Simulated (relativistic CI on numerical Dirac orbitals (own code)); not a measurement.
# Electric-dipole lines of U

Method of calculation: Dirac-Coulomb-Breit CI, separate exchange-only KLI orbitals for each configuration, model QED (radiative potential, 1s self-energy scaled to tabulated hydrogen-like ionisation energies), valence Slater integrals scaled by 0.85, P86 correlation energy added to each configuration (own radial code, finite nucleus).

CI space (outside the closed core [Rn]): 5f3 6d 7s2, 5f2 6d2 7s2, 5f3 7s2 7p, 5f 6d3 7s2, 5f4 7s2, 5f2 6d 7s2 7p, 5f3 7s2 6f, 5f3 7s2 8s, 5f3 7s2 9s, 5f2 7s2 8s2, 5f 6d 7s2 8s2, 5f2 7s2 7p2, 5f3 7s 8s2. Levels of other configurations are missing.

| λ vac (nm) | Lower | Upper | A (s⁻¹) | gf | Branching (%) |
| --- | --- | --- | --- | --- | --- |
| 663.12 | 5f3 6d 7s2 5H°_3 [5] | 5f3 7s2 7p 5H_3 [158] | 7.40e+05 | 3.41e-02 | 6.8 |
| 762.59 | 5f3 6d 7s2 3I°_5 [6] | 5f3 7s2 7p 5I_5 [136] | 8.79e+05 | 8.43e-02 | 6.0 |
| 795.22 | 5f3 6d 7s2 5I°_4 [7] | 5f3 7s2 7p 5I_4 [127] | 1.06e+06 | 9.05e-02 | 8.4 |
| 801.80 | 5f3 6d 7s2 3H°_4 [8] | 5f3 7s2 7p 5I_5 [136] | 7.04e+05 | 7.47e-02 | 4.8 |
| 804.27 | 5f3 6d 7s2 5H°_3 [5] | 5f3 7s2 7p 5H_3 [105] | 1.93e+06 | 1.31e-01 | 51.5 |
| 828.07 | 5f3 6d 7s2 5G°_2 [14] | 5f3 7s2 7p 5H_3 [158] | 2.11e+06 | 1.52e-01 | 19.4 |
| 829.19 | 5f3 6d 7s2 3H°_4 [8] | 5f3 7s2 7p 5I_4 [127] | 2.80e+06 | 2.60e-01 | 22.1 |
| 936.03 | 5f3 6d 7s2 5G°_3 [15] | 5f3 7s2 7p 5I_4 [127] | 5.97e+05 | 7.06e-02 | 4.7 |

Terms are leading LS components. Brackets give the number of a level in order of energy, since labels repeat. The list gives strong lines, with weight on those to low levels, without lines whose two gauges differ by over a factor of 2.5, among the lowest 200 of 2978 levels, so that lines to higher ones, which can be the strongest, are missing, and without lines across small gaps between configurations, and without 12 lines that miss the measured interval by over 3.5 %, start from a term whose rates miss tabulated ones by over 60 %, have gauges far apart or, lacking measured levels, span too small a gap for the errors found; lines with a level outside our table were not tested and can miss by more. Levels whose partners in the same complex of configurations lie outside the list can be far off, and so can their lines. Rates are taken at the computed energies, electric ones in the length gauge.

For a near-neutral ion this model can misplace configurations by up to about 10,000 cm⁻¹ (more where the count of f electrons changes) and terms by 10 to 25 % of their spread. Rates follow the energies as ν³ (E1, M1) or ν⁵ (E2), so they and the lifetimes can be off by large factors. The fine structure of a lone outer electron comes out too small, for d and f at times inverted, and misplaced configurations move strength between like terms.

LS names give the leading component of a level, which can be under half, so a name can repeat, a term be missing and a line seem to break the LS rules.

Timing: the calculation behind this took 3.6 s (wall time) on one thread (processor not recorded).
